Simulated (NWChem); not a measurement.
```tsv
	SMILES	formula	geometry optimised at
A	OB(F)F	BHOF2	PBE0/def2-SVP
B	CO[Si@H](N)O	CH7NO2Si	PBE-D3(BJ)/def2-SVP
C	[F][Ca][F]	CaF2	PBE-D3(BJ)/def2-SVP
D	O[SiH](O)[AsH2]	SiAsH5O2	PBE-D3(BJ)/def2-SVP
```

Rank by vertical ionisation energy (ΔSCF), lowest first, as NWChem gives it at CAM-B3LYP/6-31G*. Flexible species stand in one conformer each, which need not be the lowest.

D (9.56 eV), B (9.84 eV), C (10.92 eV), A (13.59 eV)
